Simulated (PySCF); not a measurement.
Geometry:
| atom | x (Å) | y (Å) | z (Å) |
| --- | --- | --- | --- |
| Cu1 | -1.263 | -0.636 | -1.809 |
| S2 | -1.282 | -0.694 | 0.413 |
| C3 | -0.826 | 1.073 | 0.727 |
| C4 | 0.638 | 1.071 | 1.160 |
| C5 | 1.323 | -0.107 | 0.480 |
| C6 | 0.423 | -1.307 | 0.714 |
| H7 | -1.503 | 1.473 | 1.493 |
| H8 | -0.984 | 1.627 | -0.208 |
| H9 | 1.113 | 2.031 | 0.907 |
| H10 | 0.701 | 0.952 | 2.254 |
| H11 | 1.415 | 0.076 | -0.604 |
| H12 | 2.334 | -0.285 | 0.878 |
| H13 | 0.611 | -2.149 | 0.035 |
| H14 | 0.477 | -1.667 | 1.753 |
| S15 | -1.026 | -0.427 | -3.925 |
| H16 | -2.187 | -1.066 | -4.201 |

PySCF calculation with coordinates at the PBE0-D3(BJ)/def2-SVP level and B3LYP/pcSseg-1 (pcSseg-2 on Cu) with gauge-including orbitals; gas phase, no relativistic terms, a single conformation, averaged over atoms made equivalent by symmetry, fast rotation or ring inversion.

Scale: 13C (σref 179.24), 1H (σref 31.38) against TMS; CS2 for 33S (σref 485.41) (reference shieldings calculated alike).

```csv
atoms,nucleus,count,δ (ppm)
H9/H10/H11/H12,1H,4,2.02
H7/H8/H13/H14,1H,4,3.05
S2,33S,1,-12
C4/C5,13C,2,34.7
C3/C6,13C,2,?
S15,33S,1,-327
H16,1H,1,?
```

Task: Complete the table.

Result: 
- C3/C6: 42.8 ppm, carbon bonded to C, S, 2 H
- H16: -1.48 ppm, hydrogen on a sulfur bonded to Cu

OH and NH positions are those of a molecule without intermolecular hydrogen bonds; in solution they move with solvent, concentration and temperature, and exchange usually removes their couplings. Shifts are as computed, not scaled to solution data. Of 1211 compounds with measured shifts, 218 miss one by over three times the rms of a fit or turn the order of signals round; such compounds aren't used in these exercises.

Time and hardware: the B3LYP/pcSseg-1 Cu:pcSseg-2 NMR shielding run behind this (16 atoms in its input) took 44 s of wall time on one thread of Arm Neoverse V2, with a peak memory of 1.3 GiB. The host was shared with other jobs, which can slow a run.
